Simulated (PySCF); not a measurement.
Al2(mu-OMe)2(Cl)4 (C2H6Al2Cl4O2), SMILES C[O][Al]([Cl])[Cl].C[O][Al]([Cl])[Cl] (of the two monomers; the molecule is their bridged dimer), neutral, multiplicity 1.

Geometry optimised at r2SCAN-D4/def2-SVP. The isomer is the one that the SMILES or the coordinates give; other isomers of the formula were not compared. One conformer was computed; it need not be the lowest.

Computed with ωB97X/def2-SVP (PySCF).

The molecule is in vacuum.

Computed frontier levels, gap, dipole moment and polarisability:
The highest occupied level comes out as -11.27 eV and the lowest empty level is 1.88 eV. The orbital gap is 13.14 eV, the dipole moment is 0.00 D and the quadrupole, principal values (traceless, Buckingham form, about the centre of nuclear charge) comes out as -19.97, -11.67, 31.64 D·Å. The mean static polarisability is 91.8 bohr³ (13.60 Å³) and the polarisability, principal values is 84.0, 92.4, 99.0 bohr³.
